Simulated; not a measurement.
Reactions of ClH4SbSi, SMILES `Cl[SiH2][SbH2]`.

Program: an electronic-structure code. Geometries: PBE0-D4/def2-TZVP. ΔE: electronic, gas phase. CCSD(T)/CBS is the MP2 limit (def2-TZVPP, def2-QZVPP) plus CCSD(T) − MP2 in def2-TZVPP, frozen cores. This one scheme is used for every species, atoms too. No spin–orbit coupling; open shells (•) take unrestricted orbitals. Spin–orbit coupling would lower the free atoms: a little for Cl, Si. Elements past krypton have def2 core potentials. For Sb outer-core shells are correlated without core-valence functions, so the limit isn't a true one: a few kJ/mol of doubt a bond, and 10 to 20 or more in all where bonds break to atoms. Each species was taken in one conformer, which may not be the lowest.

Order these by ΔE at CCSD(T)/CBS, lowest first. (An estimate is asked.)
A. `Cl[SiH2][SbH2]` + `CN[SiH2]F` → `CN([SiH2]F)[SiH2]Cl` + `[SbH3]`
B. `Cl[SiH2][SbH2]` → `[Cl][SbH2]` + `[SiH2]`
C. `Cl[SiH2][SbH2]` + `C=NCO` → `C=NC[O][SbH2]` + `[SiH3]Cl`
D. `Cl[SiH2][SbH2]` → `[SbH3]` + `[SiH]Cl`
E. `Cl[SiH2][SbH2]` → Cl• + 4 H• + Sb• + Si•
F. `Cl[SiH2][SbH2]` + `COCF` → `CO[CH2][SbH2]` + `F[SiH2]Cl`
G. `Cl[SiH2][SbH2]` + `CC` → `CC[SiH2][SbH2]` + HCl
H. `Cl[SiH2][SbH2]` + `C=N` → `C=[N][SbH2]` + `[SiH3]Cl`

F (-122.2 kJ/mol), A (-32.7 kJ/mol), C (+31.3 kJ/mol), H (+54.7 kJ/mol), G (+98.2 kJ/mol), D (+230.6 kJ/mol), B (+303.5 kJ/mol), E (+1811.2 kJ/mol).

Largest T1 diagnostic: 0.015, for `C=[N][SbH2]`.

Wall times of runs on species here (2 to 13 atoms): PBE0-D4/def2-TZVPP single point (18 runs), 0.2 to 7 s each on 2 to 4 threads, plus one NVIDIA H100 GPU for one of the runs; MP2/def2-QZVPP single point (9 runs), 8 to 23 s each on 2 to 4 threads, plus one NVIDIA H100 GPU for one of the runs. They ran on various AMD EPYC, Arm Neoverse and Intel Xeon processors (where recorded). Some hosts and some GPUs were shared, so the times are rough. The program was a development build.
